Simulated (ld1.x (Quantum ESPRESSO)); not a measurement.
LDA (PZ) PAW dataset for Sc (Z = 21), scalar-relativistic all-electron reference.

ld1.x (Quantum ESPRESSO) 7.5 input, shortened:

```
&input
   title='Sc', zed=21., rel=1, dft='PZ', iswitch=3,
   config='[Ar] 3d1 4s1.75 4p0.25'
 /
 &inputp
   pseudotype=3, lpaw=.true., tm=.true., lloc=-1, rcloc=2.25,
   nlcc=.true., new_core_ps=.true.,
   which_augfun='PSQ', rmatch_augfun_nc=.true.
 /
6
3S  1  0   2.00   0.00  1.65  1.85  0.0
4S  2  0   1.75   0.00  1.65  1.85  0.0
3P  2  1   6.00   0.00  1.75  2.00  0.0
4P  3  1   0.25   0.00  1.75  2.00  0.0
3D  3  2   1.00   0.00  2.50  3.00  0.0
3D  3  2   0.00   4.95  2.50  3.00  0.0
 &test
   configts(1)='3s2 3p6 3d1 4s1.75 4p0.25'
 /
```

All-electron outer shells of the reference configuration (LDA (PZ), scalar-relativistic, ld1.x):

```tsv
shell	level (eV)	outermost node (bohr)	outermost maximum (bohr)
2s	-473.29	0.10	0.28
2p	-388.36	–	0.23
3s	-55.04	0.42	0.92
3p	-33.89	0.39	0.97
4s	-4.49	1.33	3.06
3d	-3.72	–	1.10
4p	-1.68	1.49	4.03
```

What the tests gave:

- Cutoffs needed: 25 Ry and 35 Ry (the cutoffs (Ry, on a coarse ladder) from which the occupation-weighted sum of valence levels, in a spherical-Bessel basis at the reference potential, stays within 10 and 1 mRy of its value at 400 Ry)
- Ghost test: no extra level below or beside the all-electron valence levels (s, p, d, f tested) (spherical-Bessel basis up to 400 Ry, 20 bohr box)
- Configuration tests: 1 of 9 tests not solved or not reliable; not counted: 3s2 3p5 3d1 4s2 4p0 (solver errors, printed error -764 eV)
- Lowest eigenvalue of the overlap operator: 0.12 (p channel)
- Density cutoff estimated by the generator: 145 Ry

Generation and tests took about 2 s on one core of a shared server CPU.
